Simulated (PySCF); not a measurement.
Ge4H10

Ge4H10 is a small molecule, neutral, singlet. The structure, one conformer, was relaxed in the gas phase by PBE0-D3(BJ)/def2-SVP. No frequency run checks that it is a minimum.

SMILES: [GeH3][GeH]([GeH3])[GeH3]

```xyz
14

Ge    0.011   -0.157   -0.661
Ge    0.132    2.256   -0.444
Ge    1.856   -1.187    0.530
Ge   -2.091   -0.985    0.220
H     0.105   -0.530   -2.158
H     0.098    2.639    1.048
H     1.439    2.788   -1.060
H    -1.061    2.928   -1.152
H     1.721   -0.883    2.035
H     1.844   -2.715    0.334
H     3.205   -0.633    0.036
H    -2.220   -0.586    1.703
H    -3.281   -0.389   -0.555
H    -2.150   -2.521    0.117
```
Atom numbers follow the order of the file, from 1.

Shieldings: GIAO PBE0/pcSseg-1. Shifts are against computed references at the same level: H TMS (σ 31.27 ppm).

Give the isotropic shieldings and shifts of the distinct atoms.


```csv
atoms,bonded to,σ (ppm),δ (ppm)
Ge1,3 Ge + 1 H,1680.6,-
Ge2 Ge3 Ge4,1 Ge + 3 H,1638.5,-
H5,1 Ge,27.84,3.43
H6 H7 H8,1 Ge,27.51,3.75
H9 H10 H11,1 Ge,27.52,3.75
H12 H13 H14,1 Ge,27.51,3.75
```

Values are those of this one static structure, with the three H of a rotating XH3 group averaged; atoms that internal rotation interchanges would show their mean in an NMR spectrum.

By CAM-B3LYP/def2-SVPD (TDDFT singlets, Tamm-Dancoff triplets, ionisation by delta-SCF), where does absorption start, and what does vertical ionisation take?

The lowest singlet lies at 6.68 eV (f 0.002), the strongest of the first 6 at 6.75 eV (f 0.272), the lowest triplet at 5.87 eV; vertical ionisation takes 9.54 eV.

Shieldings and excitations lack spin-orbit coupling, which matters at and next to atoms heavier than Zn.

Wall time of the runs with 14 atoms in the input: PBE0/pcSseg-1 NMR shielding, 37 s; TDDFT CAM-B3LYP/def2-SVPD, 3.7 min. They ran on one thread of Intel Xeon 6975P-C. Each time covers all that its run computed. The hosts were shared with other jobs.
